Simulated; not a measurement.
Reactions of CF₂InNO (`O=C=[N][In]([F])[F]`).

Gas-phase electronic energies from the program, PBE0-D4/def2-TZVP geometries. CCSD(T)/CBS is the MP2 limit (def2-TZVPP, def2-QZVPP) plus CCSD(T) − MP2 in def2-TZVPP, frozen cores. This one scheme is used for every species, atoms too. Functionals use def2-TZVPP. No spin–orbit coupling; open shells (•) take unrestricted orbitals. Spin–orbit coupling would lower the free atoms: a little for C, F, O; strongly for In. def2 core potentials past Kr. For Br, In outer-core shells are correlated without core-valence functions, so the limit isn't a true one: a few kJ/mol of doubt a bond, and 10 to 20 or more in all where bonds break to atoms. Scalar relativity is left out up to krypton. Each species was taken in one conformer, which may not be the lowest.

```json
{"reaction": "`O=C=[N][In]([F])[F]` + CH₃SH → `C[S][In]([F])[F]` + `N=C=O`", "B97M-V (kcal/mol)": "-10.6", "CCSD(T)/CBS(def2) (kcal/mol)": "-9.4"}
{"reaction": "`O=C=[N][In]([F])[F]` → C• + 2 F• + In• + N• + O•", "B97M-V (kcal/mol)": "592.2", "CCSD(T)/CBS(def2) (kcal/mol)": "591.3"}
{"reaction": "`O=C=[N][In]([F])[F]` + HBr → `[F][In]([F])[Br]` + `N=C=O`", "B97M-V (kcal/mol)": "-19.2", "CCSD(T)/CBS(def2) (kcal/mol)": "-17.8"}
{"reaction": "`O=C=[N][In]([F])[F]` + H–F → `[F][In]([F])[F]` + `N=C=O`", "B97M-V (kcal/mol)": "-0.8", "CCSD(T)/CBS(def2) (kcal/mol)": "4.2"}
{"reaction": "`O=C=[N][In]([F])[F]` + tert-butylamine → `CC(C)(C)[NH][In]([F])[F]` + `N=C=O`", "B97M-V (kcal/mol)": "7.2", "CCSD(T)/CBS(def2) (kcal/mol)": "5.9"}
{"reaction": "`O=C=[N][In]([F])[F]` + NH₃ → `[NH2][In]([F])[F]` + `N=C=O`", "B97M-V (kcal/mol)": "8.8", "CCSD(T)/CBS(def2) (kcal/mol)": "8.7"}
{"reaction": "`O=C=[N][In]([F])[F]` + silanol → `[F][In]([F])[O][SiH3]` + `N=C=O`", "B97M-V (kcal/mol)": "3.4", "CCSD(T)/CBS(def2) (kcal/mol)": "4.0"}
```

Largest T1 diagnostic: 0.018, for `N=C=O`.

Wall-clock times of runs on species here (2 to 18 atoms): PBE0-D4/def2-TZVPP single point (14 runs), 0.15 to 6.5 s each on 2 to 4 threads, plus one NVIDIA H100 GPU for one of the runs; PBE0-D4/def2-TZVP vibrational analysis (13 runs), 1.2 s to 5.1 min each on 2 to 4 threads. They ran on various AMD EPYC, Arm Neoverse and Intel Xeon processors (where recorded). Some hosts and some GPUs were shared, so the times are rough. The program was a development build.
